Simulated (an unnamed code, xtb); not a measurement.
**Isomers of C5H3F2N in order of energy**

4 gas-phase structures of C5H3F2N, from a drawn sample of its isomers (lower ones may exist). Each was relaxed with GFN2-xTB:

A. `N#CC1=C(F)C[C@@H]1F`, a singlet
B. `Fc1ccc(F)nc1`, a singlet
C. `Fc1ccncc1F`, a singlet
D. `Fc1cncc(F)c1`, a singlet

Task: Estimate their order in r2SCAN-D4/def2-SVP energy at these geometries, lowest first.

Result: Calculated order at r2SCAN-D4/def2-SVP: B (0.000), D (0.281), C (0.384), A (2.108) eV.

Energies above the lowest of each column, in eV; the last columns are at B3LYP-D3(BJ)/def2-SVP geometries and were run for some of them only (a dash: not run or not comparable):

```tsv
structure	GFN2-xTB	HF/STO-3G	r2SCAN-D4/def2-SVP	B3LYP-D3(BJ)/def2-SVP	CCSD(T)/def2-SVP + ΔMP2/def2-TZVPP
B	0.000	0.000	0.000	0.000	0.000
D	0.116	0.133	0.281	0.257	0.254
C	0.237	0.204	0.384	0.350	0.326
A	2.207	1.223	2.108	–	–
```

Every level run on B puts it lowest or level with the lowest. Frequencies (GFN2-xTB) were run for B, C, D alone. ΔMP2 is the change of the MP2 energy from the smaller to the larger basis.

Over these structures GFN2-xTB departs from r2SCAN-D4/def2-SVP by 0.103 eV on average once a common shift is removed. The r2SCAN-D4/def2-SVP energy: about 3.3 s on a shared host (unnamed code).

Hardware used for the timed runs behind this: 2 threads of Arm Neoverse V1. The machines were shared with other jobs. The unnamed code was a development build.
